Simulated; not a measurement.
**A basis-limit estimate, worked out**

An elementary step of CH10AlNO, closed shell (CH₈AlN ([CH3][AlH2][NH3]) + H₂O → AlNH₆O ([NH2][AlH2][OH2]) + CH₄; Al–C, H–N broken or loosened, Al–O, C–H formed or tightened). “Start” and “end” are the PBE0-D4/def2-TZVP structures reached by relaxing down either side of its saddle point, with the molecules still in contact.

Program: an electronic-structure code. Basis: def2-TZVPP and def2-QZVPP. Cores are frozen in the correlated methods.

Energies in eV:

| quantity | end | start |
| --- | --- | --- |
| Hartree–Fock, triple zeta (X = 3) | -11294.11139 | -11293.73395 |
| Hartree–Fock, quadruple zeta (X = 4) | -11294.56597 | -11294.16615 |
| MP2 correlation, X = 3 | -21.00191 | -21.22702 |
| MP2 correlation, X = 4 | -22.51292 | -22.74047 |
| CCSD(T) correlation, X = 3 | -23.03593 | -23.27279 |

Problem. Work out the step energy at the basis limit: extrapolate Hartree–Fock as E(X) = E∞ + A exp(−7.88 √X) and the MP2 correlation as E(X) = E∞ + B X^−2.97 (the exponents that Neese and Valeev fitted for def2-TZVPP and QZVPP), then add CCSD(T) − MP2 in triple zeta.

Solution. Each step is linear, so take the differences first (end − start): Hartree–Fock -0.37744 (X = 3) and -0.39982 (X = 4); MP2 correlation 0.22511 and 0.22755; CCSD(T) correlation 0.23686.
Two points give E∞ = E(4) + w [E(4) − E(3)], with w = 1/(exp(7.88 (2 − √3)) − 1) = 0.1377 for Hartree–Fock and w = 1/((4/3)^2.97 − 1) = 0.7407 for the correlation.
Hartree–Fock: -0.39982 + 0.1377 × (-0.02238) = -0.4029 eV.
MP2 correlation: 0.22755 + 0.7407 × 0.00244 = 0.2294 eV.
CCSD(T) − MP2: 0.23686 − 0.22511 = 0.0117 eV.
Sum: -0.4029 + 0.2294 + 0.0117 = -0.1618 eV, or -3.73 kcal/mol. Plain CCSD(T) in triple zeta gives -0.1406 eV, so the larger basis shifts the result by -0.0212 eV.

T1 diagnostic: at most 0.010.

Labels in which every atom is bracketed show which atoms are joined, not bond orders.

For scale, one of the runs: CCSD(T)/def2-TZVPP, 275 basis functions, launched by `dft run in.yaml --threads 8 --pin off --events-out ev --progress --plain --max-ram 19148MiB`. The run took 26 s on 8 CPU threads of an Intel Xeon 6975P-C (shared host), with 8.4 GiB of host memory at its peak.
